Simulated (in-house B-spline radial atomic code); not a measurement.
## Mt70+: [He] 2s2 (2p1/2)2 (2p3/2)3 3s2 3p6 3d10 4s2 4p6 4d4 (with a hole in an inner shell)

Computed with a B-spline radial code for spherical atoms: Dirac-Hartree-Fock, average of the jj configuration, Fermi nucleus of rms radius 6.01962 fm.

Screening seen three ways: the hydrogenic charge with the same mean radius, Z_r = [3n² - l(l+1)]/(2<r>), the one with the same energy, Z_e = n√(-2ε), and Slater's rules. Values are occupation-weighted means over j. An effective charge above Z reflects the relativistic contraction of the inner shells.

| shell | electrons | ε (eV) | <r> (bohr) | Z_r | Z_e | Slater |
| --- | --- | --- | --- | --- | --- | --- |
| 1s | 2 | -183820 | 0.01034 | 145.08 | 116.23 | 108.70 |
| 2s | 2 | -40864 | 0.0423 | 141.85 | 109.61 | 105.20 |
| 2p | 5 | -34279 | 0.04083 | 122.46 | 100.39 | 105.20 |
| 3s | 2 | -14143 | 0.1101 | 122.58 | 96.72 | 98.60 |
| 3p | 6 | -12112 | 0.1161 | 107.68 | 89.51 | 98.60 |
| 3d | 10 | -10386 | 0.1086 | 96.67 | 82.89 | 88.85 |
| 4s | 2 | -6639.7 | 0.2231 | 107.55 | 88.36 | 82.25 |
| 4p | 6 | -5881.6 | 0.2382 | 96.55 | 83.17 | 82.25 |
| 4d | 4 | -5218.5 | 0.24 | 87.50 | 78.34 | 72.95 |

The least bound orbital is 4d5/2 at -5159 eV, while the most diffuse is 4p3/2 (<r> = 0.2486 bohr against 0.2433 bohr): energy order and size order differ. The part-filled 2p shell lies below the filled 4p shell in orbital energy.

For the 1s electron the small component carries 19.2 % of the norm, the zero-frequency Breit interaction raises the level by 931.7 eV, self-energy by 734.1 eV, and vacuum polarisation lowers it by 244.1 eV.

Cost: the run behind this needed 0.4 s of wall time on one thread (processor not recorded).
